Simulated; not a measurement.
Reactions of CH9AsSi2 (`C[SiH]([SiH3])[AsH2]`).

Computed with an electronic-structure code on PBE0-D4/def2-TZVP structures; ΔE is electronic, products minus reactants. CBS: MP2 limit from def2 TZ/QZ plus the TZ coupled-cluster correction, frozen cores. This one scheme is used for every species. DFT in def2-TZVPP. def2 core potentials past Kr. For As, Ga, Se, Sn outer-core shells are correlated without core-valence functions, which leaves a few kJ/mol of doubt a bond. Scalar relativity is left out up to krypton. One conformer a species, not always the lowest.

```tsv
reaction	r2SCAN-D4 (eV)
`C[SiH]([SiH3])[AsH2]` + `NBN` → `C[SiH]([SiH3])BN` + `N[AsH2]`	1.94
`C[SiH]([SiH3])[AsH2]` + `[NH2][GaH][OH]` → `[NH2][GaH][O][SiH3]` + `C[SiH2][AsH2]`	-0.97
`C[SiH]([SiH3])[AsH2]` + H–F → `C[SiH](F)[SiH3]` + `[AsH3]`	-0.99
`C[SiH]([SiH3])[AsH2]` + `[OH][Sn][O][SiH3]` → `[SiH3][O][Sn][O][SiH3]` + `C[SiH2][AsH2]`	-0.92
`C[SiH]([SiH3])[AsH2]` + `CC[SiH2]F` → `F[SiH2]CC[SiH3]` + `C[SiH2][AsH2]`	0.26
`C[SiH]([SiH3])[AsH2]` + `[F][GaH][Cl]` → `[F][Ga]([SiH3])[Cl]` + `C[SiH2][AsH2]`	-0.22
`C[SiH]([SiH3])[AsH2]` + `O[SiH2][NH][AlH2]` → `[AlH2][NH][SiH2]O[SiH3]` + `C[SiH2][AsH2]`	-0.95
`C[SiH]([SiH3])[AsH2]` + `O[SiH2][SeH]` → `O[SiH2][Se][SiH3]` + `C[SiH2][AsH2]`	-0.58
```

Problem. Give the CCSD(T)/CBS values in the same order. (Estimate.)

Solution. The calculation gave: 1.92, -1.02, -0.92, -1.02, 0.21, -0.25, -1.02, -0.63 eV.

Largest T1 diagnostic: 0.016, for `[OH][Sn][O][SiH3]`.

Wall-clock times of runs on species here: PBE0-D4/def2-TZVP vibrational analysis (17 runs), 1.2 s to 2.7 min each. They ran on 2 to 4 threads of various AMD EPYC, Arm Neoverse and Intel Xeon processors (where recorded), plus one NVIDIA H100 GPU for 2 of the runs. Some shared hosts and GPUs; development build.
